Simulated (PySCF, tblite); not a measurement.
Isomers of C8H11P. Computed values, GFN2-xTB/tblite, gas phase, harmonic and unscaled. The method is semi-empirical: single wavenumbers can be off by several per cent or more. Modes of hydrogen on phosphorus can be 10 to 20 % off. One conformer each.

Electronic energies: PBE0-D3(BJ)/def2-SVP at its own geometries (PySCF, gas phase).

| SMILES | electronic energy, lowest = 0 (kJ/mol) |
| --- | --- |
| CCc1cpccc1C | 19.1 |
| C#CCP1CCC=C1C | 241.2 |
| CP(C)c1ccccc1 | 0.0 |
| C=Cc1c[pH]c(C)c1C | 140.6 |

**Question.** How do GFN2-xTB zero-point energies change the relative energies?

**Answer.** 
```
           SMILES  ZPE (kJ/mol)  of it from modes above 1550 cm⁻¹  electronic (kJ/mol)  with ZPE, lowest = 0 (kJ/mol)  lowest mode (cm⁻¹)  rings
    CP(C)c1ccccc1         425.8                             218.9                  0.0                            0.0                  24      1
      CCc1cpccc1C         434.0                             208.1                 19.1                           27.3                  84      1
C=Cc1c[pH]c(C)c1C         418.8                             215.4                140.6                          133.6                  55      1
    C#CCP1CCC=C1C         421.7                             222.1                241.2                          237.1                  49      1
```

The zero-point energies span 15.2 kJ/mol, from `C=Cc1c[pH]c(C)c1C` to `CCc1cpccc1C`. The order is unchanged.

**Question.** And how do the electronic energies of GFN2-xTB itself compare?

**Answer.** `CP(C)c1ccccc1` 0.0; `CCc1cpccc1C` 0.5; `C=Cc1c[pH]c(C)c1C` 101.1; `C#CCP1CCC=C1C` 177.0 kJ/mol, lowest = 0. Against the energies above, taken from the same isomer `CP(C)c1ccccc1`, the largest difference is 64.2 kJ/mol. The two levels were optimised apart and needn't hold the same conformer.

**Question.** What do entropy and thermal enthalpy add at 298.15 K and 1 bar (rigid rotor, harmonic oscillator, one conformer each)?

**Answer.** 
```
           SMILES  point group  symmetry number  S (J/(mol K))  H − H(0) (kJ/mol)  ZPE + H − H(0) − TS (kJ/mol)
      CCc1cpccc1C           C1                1          396.6              27.43                         343.2
C=Cc1c[pH]c(C)c1C           C1                1          417.7              30.20                         324.4
    C#CCP1CCC=C1C           C1                1          420.9              30.42                         326.7
```

Not tabulated: `CP(C)c1ccccc1` (lowest mode only 24 cm⁻¹).

Wall times with 20 atoms in the input: PBE0-D3(BJ)/def2-SVP geometry optimisation in PySCF (4 runs), 81 s to 3.6 min each. They ran on one thread of various AMD EPYC and Arm Neoverse processors. The hosts were shared with other jobs.
